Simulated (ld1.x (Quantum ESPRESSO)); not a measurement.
**Building the ultrasoft potential for Se (Z = 34) (BP86, scalar-relativistic).**

The input file (ld1.x (Quantum ESPRESSO) 7.5):

```
&input
   title='Se', zed=34., rel=1, dft='BP', iswitch=3,
   config='[Ar] 3d10 4s1.5 4p4.5 4f-2',
   nld=4, rlderiv=2.20, eminld=-6.0, emaxld=5.0, deld=0.02
 /
 &inputp
   pseudotype=3, tm=.true., lloc=-1, rcloc=1.20,
   nlcc=.true., rcore=0.75,
   which_augfun='PSQ', rmatch_augfun_nc=.true.,
   file_pseudopw='Se.UPF', file_wfcaegen='ae.wfc', file_wfcncgen='nc.wfc', file_beta='beta', file_chi='chi', file_wfcusgen='us.wfc'
 /
8
4S  1  0   1.50   0.00  1.10  1.20  0.0
4S  1  0   0.00  -0.85  1.10  1.20  0.0
4P  2  1   4.50   0.00  1.70  2.00  0.0
4P  2  1   0.00  -0.15  1.70  2.00  0.0
3D  3  2  10.00   0.00  0.80  1.00  0.0
3D  3  2   0.00  -3.60  0.80  1.00  0.0
4F  4  3  -2.00   0.50  1.50  1.65  0.0
4F  4  3  -2.00   0.90  1.50  1.65  0.0
 &test
   configts(1)='3d10 4s1.5 4p4.5'
 /
```

Command:

```bash
ld1.x < Se.in > Se.out
```

Resulting log (shortened: banner, matrices, multipoles, cross overlaps and the repeated all-electron block are left out):

```
[... start of the log left out ...]
      Wfc-us  4S rcutus= 1.190  Estimated cut-off energy=    84.39 Ry
      Wfc-us  4P rcutus= 2.011  Estimated cut-off energy=    18.88 Ry
      Wfc-us  4P rcutus= 2.011  Estimated cut-off energy=    19.62 Ry
      Wfc-us  3D rcutus= 0.999  Estimated cut-off energy=   118.46 Ry
      Wfc-us  3D rcutus= 0.999  Estimated cut-off energy=   121.99 Ry
      Wfc-us  4F rcutus= 1.646  Estimated cut-off energy=    51.82 Ry
      Wfc-us  4F rcutus= 1.646  Estimated cut-off energy=    52.14 Ry

     Q pseudized with Bessel functions
     Expected ecutrho=     721.6228 due to l1=  2   l2=  3

       Warning: n=1, l=0 expected 0 nodes, found 1
       Setting wfc to zero for this iteration
       (This warning will only be printed once per wavefunction)

       Zero norm: self consistency problem; state:  2 (l=  0, j=0.0)

     ------------------- End of pseudopotential generation -------------------

     Computing logarithmic derivative in   2.20871

       Warning: n=3, l=2 expected 0 nodes, found 1
       Setting wfc to zero for this iteration
       (This warning will only be printed once per wavefunction)

       Zero norm: self consistency problem; state:  2 (l=  0, j=0.0)
       Zero norm: self consistency problem; state:  2 (l=  0, j=0.0)
       Zero norm: self consistency problem; state:  1 (l=  2, j=0.0)
       Zero norm: self consistency problem; state:  2 (l=  0, j=0.0)

 %%%%%%%%%%%%%%%%%%%%%%%%%%%%%%%%%%%%%%%%%%%%%%%%%%%%%%%%%%%%%%%%%%%%%%%%%%%%%%
     Error in routine chargeps (1):
     negative rho
 %%%%%%%%%%%%%%%%%%%%%%%%%%%%%%%%%%%%%%%%%%%%%%%%%%%%%%%%%%%%%%%%%%%%%%%%%%%%%%

     stopping ...
```

The run stopped because the pseudo-density turned negative during the self-consistent test, most likely because a state had been found with a wrong node count and its wave set to zero before.

The run took about 0.62 s on one core of a shared server CPU.
